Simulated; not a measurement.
Results of a calculation; reference values are marked as such.
Problem. Isoelectronic series with 54 electrons, all held in the configuration [Xe], which need not be the ground one along the series. Code: a radial shooting solver on a logarithmic mesh with Libxc functionals. Model: Dirac Kohn-Sham, PBE, spin-unpolarised, spherical densities, finite nucleus; Fermi nuclear charge, rms radius of each element as measured or else 0.836 A^(1/3) + 0.57 fm. Total energies (hartree) and orbital eigenvalues (eV):

ion    E (hartree)      5p3/2      5p1/2      5s1/2
Xe     -7450.00514    -7.8547    -9.0860   -19.7135
Pr5+    -9237.1565   -75.5794   -79.4628   -97.4503
Gd10+  -11247.9685  -177.7074  -185.9504  -211.3320
Tm15+  -13490.5102  -310.5303  -325.4153  -358.3417
Au25+  -18713.4323  -664.7238  -702.8020  -751.5892
Po30+  -21721.3020  -885.6566  -942.2983  -999.5113
Ac35+  -25017.0346  -1135.876  -1217.499  -1283.523
Pu40+  -28622.8266  -1415.571  -1530.366  -1605.568
Es45+  -32569.4654  -1724.989  -1883.451  -1968.262
Rf50+  -36890.8969  -2064.443  -2280.042  -2374.649
Mt55+  -41635.4365  -2434.267  -2724.483  -2828.801
Fl60+  -46863.7761  -2834.831  -3222.577  -3335.727

Estimate the row of W20+.

Solution. E (hartree) -15974.8329; 5p3/2 -472.9912; 5p1/2 -497.5225; 5s1/2 -538.2292.

Run times: 13 timed runs behind this needed 0.16 to 0.19 s of wall time each (median 0.17 s), on one thread (processor not recorded).
